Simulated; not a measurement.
Consider the isomerisation: `[OH][Ge]1([OH])[CH2][CH2]1` → `O=C(O)[CH2][GeH3]`.

Calculated with an electronic-structure code (gas phase, PBE0-D4/def2-TZVP geometries, no zero-point term in ΔE). CCSD(T)/CBS is the MP2 limit (def2-TZVPP, def2-QZVPP) plus CCSD(T) − MP2 in def2-TZVPP, frozen cores. DFT in def2-TZVPP. B3LYP here is the variant with VWN-RPA as its local correlation; programs differ in this. For Ge outer-core shells are correlated without core-valence functions, which leaves a few kJ/mol of doubt a bond. Scalar relativity is left out up to krypton. One conformer a species, not always the lowest.

```tsv
level	ΔE (kcal/mol)	difference from CCSD(T)/CBS
PBE-D4	-10.7	-6.4
r2SCAN-D4	-9.9	-5.6
PBE0-D4	-9.5	-5.2
B3LYP-D4	-11.7	-7.4
ωB97X-V	-9.5	-5.2
ωB97M-V	-8.7	-4.4
B2PLYP	-8.6	-4.3
PBE	-10.7	-6.4
r2SCAN	-9.9	-5.6
PBE0	-9.5	-5.2
B3LYP	-11.6	-7.3
HF/def2-TZVPP	-15.2	-10.9
MP2/def2-TZVPP	-2.6	1.7
SCS-MP2/def2-TZVPP	-4.7	-0.4
CCSD/def2-TZVPP	-6.5	-2.2
CCSD(T)/def2-TZVPP	-6.1	-1.8
HF/def2-QZVPP	-14.8	-10.5
MP2/def2-QZVPP	-1.4	2.9
SCS-MP2/def2-QZVPP	-3.5	0.8
HF/CBS(def2)	-14.7	-10.4
MP2/CBS(def2)	-0.8	3.5
CCSD/CBS(def2)	-4.6	-0.3
CCSD(T)/CBS	-4.3	0
```

Largest T1 diagnostic among the species: 0.014.

From PBE to PBE0 (25 % exact exchange), in def2-TZVPP and without D4, ΔE moves by +1.2 kcal/mol. In def2-TZVPP, CCSD(T) changes the Hartree–Fock value by +9.0 kcal/mol (the triples alone add +0.3 kcal/mol) and MP2 changes it by +12.5 kcal/mol.

CCSD(T)/CBS has its own doubt, a few kJ/mol and more with outer-core shells, so smaller differences from it don't rank the levels.

Wall times of runs on species here (11 atoms): PBE-D4/def2-TZVPP single point (2 runs), 2.2 to 2.8 s each; r2SCAN-D4/def2-TZVPP single point (2 runs), 4.3 to 5.5 s each; wB97M-V/def2-TZVPP single point (2 runs), 10 to 13 s each; CCSD(T)/def2-TZVPP single point (2 runs), 3.7 to 4.9 min each. They ran on 4 threads of Arm Neoverse V1 or Arm Neoverse V2. The hosts were shared, and the program was a development build.
